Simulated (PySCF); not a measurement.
C4H4N2O (charge -1 and doublet state).
Structure used (GFN2-xTB), in Å, numbered top down from 1:
```xyz
11
C4H4N2O angstrom
O      2.7465    0.6022    0.3123
C      1.9727   -0.3408   -0.0607
C      0.5808   -0.2733   -0.0837
N     -0.2990   -1.2332   -0.4658
C     -1.5220   -0.6846   -0.3055
C     -1.4605    0.5959    0.1667
N     -0.1139    0.8686    0.3113
H      2.4026   -1.3037   -0.4003
H     -2.4111   -1.2493   -0.5429
H     -2.2234    1.3153    0.4051
H      0.3325    1.7054    0.6374
```

The hyperfine couplings belong to this conformer and change with its torsions.

The species is `[O-][CH]C1=NC=CN1` [radical] (charge -1).

The calculation used UKS B3LYP, pcH-1 on C H N O, non-relativistic, mean-field spin-orbit, GIAO in PySCF 2.14.0. Whether the extra electron is bound in the gas phase wasn't checked; a finite basis holds it in any case. A GFN2-xTB geometry isn't a minimum of the functional, and hyperfine couplings can be far from their values at a DFT geometry, by a factor of two or more for some ions and for spin on atoms past the first row. Stability of the SCF solution: not tested.

Problem. Give the principal g shifts and their parts.

Solution. 
```
                    Δg (ppm)     1     2     3
relativistic mass correction  -240  -240  -240
            gauge correction   -15    41    47
   orbital Zeeman/spin–orbit    -4  2911  3614
                       total  -259  2712  3421
```

So g = 2.00206, 2.00503, 2.00574 and g_iso = 2.00428; the tensor is rhombic: the two nearest values differ by 19 % of g3 − g1. Axes: g1 is normal to the molecular plane and g3 points within 7° of the C3–N4 bond.

Problem. How much does each term add to the isotropic shift?

Solution. The orbital-Zeeman/spin–orbit term 2174, the mass correction -240 and the gauge correction 24 ppm, for a total of 1958 ppm. The orbital-Zeeman/spin–orbit term is the largest in size. The mass correction is the same along every axis, so the anisotropy comes from the other two: their spans along these axes are 62 (gauge) and 3617 ppm (orbital Zeeman/spin–orbit).

Problem. What are the electron Larmor frequencies g μB B/h along the three axes at 340 mT?

Solution. 9.5273, 9.5414, 9.5448 GHz for g1, g2 and g3, a range of 17.5 MHz.

Problem. In a frozen sample, at which fields do the three g values resonate at 9.5, 34, 94 and 263 GHz (hyperfine left aside), and which band first spreads them over more than twice a line width of 0.3 mT?

Solution. 
| band | GHz | B(g3) mT | B(g2) mT | B(g1) mT | spread mT |
| --- | --- | --- | --- | --- | --- |
| X | 9.5 | 338.41 | 338.53 | 339.03 | 0.62 |
| Q | 34.0 | 1211.14 | 1211.56 | 1213.36 | 2.23 |
| W | 94.0 | 3348.43 | 3349.62 | 3354.59 | 6.15 |
| J | 263.0 | 9368.49 | 9371.80 | 9385.71 | 17.22 |

The spread grows in proportion to the frequency. X band is the first where it exceeds 0.6 mT.

Largest spin populations (Mulliken): C2 (+0.31), O1 (+0.29), N4 (+0.18) and C6 (+0.17). Four atoms exceed +0.15. The positive populations add up to 1.12 and the negative ones to -0.12, together 2S = 1.

The HOMO–LUMO gaps are 3.32 eV among the α and 5.16 eV among the β orbitals.

Time and hardware: the PySCF run behind this (11 atoms in its input) took 34 s of wall time on one thread of Arm Neoverse V2, with a peak memory of 0.75 GiB. The host was shared with other jobs.
